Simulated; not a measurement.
Reactions of `N[SiH2][NH][GeH2][NH2]`.

Computed with an electronic-structure code on PBE0-D4/def2-TZVP structures; ΔE is electronic, products minus reactants. CBS: MP2 limit from def2 TZ/QZ plus the TZ coupled-cluster correction, frozen cores. This one scheme is used for every species, atoms too. No spin–orbit coupling; open shells (•) take unrestricted orbitals. Spin–orbit coupling would lower the free atoms: a little for Si; clearly for Ge. Bonds to Ge, Se are less sure, by a few kJ/mol each and by 10 to 20 or more in all where they break to atoms, as the def2 sets lack core-valence functions. Scalar relativity is left out up to krypton. One conformer a species, not always the lowest.

Problem. Order these by ΔE at CCSD(T)/CBS, lowest first. (Estimate.)
A. `N[SiH2][NH][GeH2][NH2]` → Ge• + 9 H• + 3 N• + Si•
B. `N[SiH2][NH][GeH2][NH2]` + `N[SiH](N)O` → `N[SiH2]N[SiH](N)O` + `[NH2][GeH2][NH2]`
C. `N[SiH2][NH][GeH2][NH2]` + H–F → `N[SiH2]F` + `[NH2][GeH2][NH2]`
D. `N[SiH2][NH][GeH2][NH2]` → `[NH2][GeH]` + `N[SiH2]N`
E. `N[SiH2][NH][GeH2][NH2]` + `C[SeH]` → `N[SiH2]C[SeH]` + `[NH2][GeH2][NH2]`
F. `N[SiH2][NH][GeH2][NH2]` + `N[SiH](O)Cl` → `[NH2][GeH2][O][SiH](N)Cl` + `N[SiH2]N`

Solution. C (-18.4 kcal/mol), F (-8.6 kcal/mol), B (-1.0 kcal/mol), E (+16.5 kcal/mol), D (+25.7 kcal/mol), A (+1093.2 kcal/mol).

Largest T1 diagnostic: 0.015, for `[NH2][GeH]`.

Wall-clock times of runs on species here (2 to 15 atoms): PBE0-D4/def2-TZVP relaxation (12 runs), 0.76 to 48 s each on 2 to 4 threads, plus one NVIDIA H100 GPU for 3 of the runs; PBE0-D4/def2-TZVP vibrational analysis (8 runs), 1.2 s to 2.7 min each on 2 threads. They ran on AMD EPYC 7R13 or Arm Neoverse V1 (where recorded). Some hosts and some GPUs were shared with other jobs. The program was a development build.
